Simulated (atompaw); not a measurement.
**How hard is this Li (Z = 3) PAW (atompaw) potential?**

| Item | Value |
| --- | --- |
| Element | lithium (Li) |
| Generator | atompaw 4.2.0.5 |
| Type | PAW |
| Functional | PBE |
| Relativity | scalar-relativistic |
| Frozen core | none |
| Valence charge | 3 |
| Reference configuration | 1s2 2s1 2p0 |
| Partial waves | 1s (bound): rc 0.50 bohr; 2s (bound): rc 1.15 bohr; 2p (bound, empty): rc 3.00 bohr; 2p channel at 2.35 Ry: rc 3.00 bohr |
| Local potential | bessel scheme, radius 2.20 bohr |
| Core correction | none |
| Augmentation charge | besselshape compensation charge, radius 2.55 bohr; PAW radius 3.00 bohr; waves and projectors: custom rrkj gramschmidtortho |

The pseudo-atom Hamiltonian at the reference potential is diagonalised in spherical Bessel functions j_l(qr) that vanish at 20 bohr, with q² up to the cutoff. All-electron valence levels (Ry): 1s -3.8112, 2s -0.2112, 2p -0.0801.

How do the lowest levels (Ry) of each channel move with the cutoff, and are there ghosts?

```tsv
cutoff (Ry)	s #1	s #2	p #1	p #2	d #1	d #2	f #1	Σ f·Δε (mRy)
8	-2.3396	-0.1361	-0.0800	0.0384	0.0439	0.1357	0.0982	3018.2
21	-2.7414	-0.1578	-0.0801	0.0384	0.0439	0.1357	0.0982	2192.9
45	-3.2904	-0.1996	-0.0801	0.0384	0.0439	0.1357	0.0982	1053.0
90	-3.7300	-0.2112	-0.0801	0.0384	0.0439	0.1357	0.0982	162.3
160	-3.8064	-0.2112	-0.0801	0.0384	0.0439	0.1357	0.0982	9.5
300	-3.8110	-0.2112	-0.0801	0.0384	0.0439	0.1357	0.0982	0.3
400	-3.8111	-0.2112	-0.0801	0.0384	0.0439	0.1357	0.0982	0.0
```

Result: no extra level below or beside the all-electron valence levels (s, p, d, f tested); 10 mRy is reached at 160 Ry and 1 mRy at 230 Ry.

Time and hardware: the atompaw run behind this took 0.4 s on one thread (processor not recorded).
